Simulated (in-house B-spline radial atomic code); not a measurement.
Radial electron density of Sg36+, [Xe] 4f14 5d2. Method: Dirac-Hartree-Fock, average of configuration, Fermi nucleus of rms radius 5.96664 fm. Calculated with an all-electron radial atomic-structure program (B-spline basis).

Columns: r (bohr), 4πr²n(r) (electrons per bohr), bar.

```
0.000189    6.219 #
 0.00023    8.262 ##
 0.00028    10.86 ##
0.000341    14.15 ###
0.000416     18.3 ####
0.000506    23.42 #####
0.000617    29.81 ######
0.000752    37.63 ########
0.000916    47.06 ##########
 0.00112    58.55 ############
 0.00136    71.53 ###############
 0.00166    86.78 ##################
 0.00202    103.4 ######################
 0.00246    121.3 #########################
 0.00299    139.1 #############################
 0.00365    156.1 ################################
 0.00444      170 ###################################
 0.00541    179.2 #####################################
 0.00659    182.1 ######################################
 0.00803    178.3 #####################################
 0.00979    169.5 ###################################
  0.0119    159.8 #################################
  0.0145    154.8 ################################
  0.0177    160.2 #################################
  0.0216    176.9 #####################################
  0.0263    198.2 #########################################
   0.032    211.4 ############################################
   0.039    206.6 ###########################################
  0.0475    187.1 #######################################
  0.0578    172.7 ####################################
  0.0705    181.9 ######################################
  0.0859    205.4 ###########################################
   0.105    208.5 ###########################################
   0.127    177.2 #####################################
   0.155    142.4 ##############################
   0.189    143.2 ##############################
    0.23    157.8 #################################
   0.281    138.5 #############################
   0.342    91.61 ###################
   0.417    55.93 ############
   0.508    38.78 ########
   0.618     23.5 #####
   0.753    9.053 ##
   0.918    1.894 
    1.12   0.1906 
    1.36 0.008903 
    1.66 0.0001398 
    2.02 6.865e-07
```

On this grid the curve has 4 maxima, near 0.00659, 0.032, 0.105, 0.23 bohr.

The 5p1/2 radial function P(r) = rR(r), positive near the nucleus, with its small component Q(r) (sign convention: Q ≈ (P' + κP/r)/2c):

| r (bohr) | P | Q |
| --- | --- | --- |
| 0.000189 | 0.01667 | 0.04235 |
| 0.00028 | 0.02457 | 0.05522 |
| 0.000416 | 0.03453 | 0.07118 |
| 0.000617 | 0.04742 | 0.0906 |
| 0.000916 | 0.06478 | 0.114 |
| 0.00136 | 0.08882 | 0.1413 |
| 0.00202 | 0.1229 | 0.1715 |
| 0.00299 | 0.1711 | 0.2016 |
| 0.00444 | 0.2398 | 0.2263 |
| 0.00659 | 0.3326 | 0.2352 |
| 0.00979 | 0.4438 | 0.2144 |
| 0.0145 | 0.5388 | 0.1505 |
| 0.0216 | 0.5318 | 0.04111 |
| 0.032 | 0.2884 | -0.07724 |
| 0.0475 | -0.2456 | -0.1329 |
| 0.0705 | -0.7364 | -0.06516 |
| 0.105 | -0.4187 | 0.06274 |
| 0.155 | 0.7147 | 0.07941 |
| 0.23 | 0.8828 | -0.02454 |
| 0.342 | -0.8467 | -0.06001 |
| 0.508 | -1.737 | -0.006269 |
| 0.753 | -0.7381 | 0.0103 |
| 1.12 | -0.07169 | 0.001657 |

Time and hardware: a run of the calculation behind this needed 1.3 s of wall time on one thread (processor not recorded).
